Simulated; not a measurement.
Reactions of `CC[SiH2]N`.

Computed with an electronic-structure code on PBE0-D4/def2-TZVP structures; ΔE is electronic, products minus reactants. CCSD(T)/CBS is the MP2 limit (def2-TZVPP, def2-QZVPP) plus CCSD(T) − MP2 in def2-TZVPP, frozen cores. This one scheme is used for every species. Functionals use def2-TZVPP. Open shells (•) are unrestricted, without spin–orbit coupling. def2 core potentials past Kr. For I, In, Sb outer-core shells are correlated without core-valence functions, which leaves a few kJ/mol of doubt a bond. One conformer a species, not always the lowest. Close contacts that the SMILES don't draw, and that count in the energies: In···N 2.39 Å in `N[SiH2][NH][InH2]`.

```csv
reaction,CCSD(T)/CBS(def2) (eV)
`CC[SiH2]N` + `N[SiH2][SiH2]N` → `CN[SiH2][SiH2]N` + `C[SiH2]N`,0.32
`CC[SiH2]N` + `NC[SiH3]` → `N[SiH2]C(N)[SiH3]` + `CC`,?
`CC[SiH2]N` + HI → `CC[SiH2]I` + NH₃,?
`CC[SiH2]N` + `CS[SiH](N)Cl` → `N[SiH2]S[SiH](N)Cl` + `CCC`,-1.03
`CC[SiH2]N` + `F[C](F)F`• → `CC[SiH]N`• + `FC(F)F`,-0.76
`CC[SiH2]N` + `N[Si](O)(F)F` → `N[SiH2][Si](N)(F)F` + `CCO`,2.22
`CC[SiH2]N` → `CN(C)[SiH3]`,1.07
`CC[SiH2]N` + `CC[O][AlH][I]` → `CCO[SiH2]N` + `C[CH2][AlH][I]`,0.33
`CC[SiH2]N` + `[NH2][InH2]` → `N[SiH2][NH][InH2]` + `CC`,-1.14
`CC[SiH2]N` + `[CH3][SbH2]` → `CC[SiH2][SbH2]` + CH₃NH₂,?
```

Q: Fill in the missing values. (Best estimate.)

A: the program gave: `CC[SiH2]N` + `NC[SiH3]` → `N[SiH2]C(N)[SiH3]` + `CC`: -0.08 eV; `CC[SiH2]N` + HI → `CC[SiH2]I` + NH₃: -0.52 eV; `CC[SiH2]N` + `[CH3][SbH2]` → `CC[SiH2][SbH2]` + CH₃NH₂: +0.73 eV.

Largest T1 diagnostic: 0.016, for `[NH2][InH2]`.

Wall-clock times of runs on species here (2 to 15 atoms): PBE0-D4/def2-TZVPP single point (28 runs), 0.35 to 12 s each on 2 to 4 threads, plus one NVIDIA H100 GPU for 4 of the runs; PBE0-D4/def2-TZVP vibrational analysis (19 runs), 3.6 s to 4.5 min each on 2 to 4 threads. They ran on various AMD EPYC, Arm Neoverse and Intel Xeon processors (where recorded). Some hosts and some GPUs were shared with other jobs. The program was a development build.
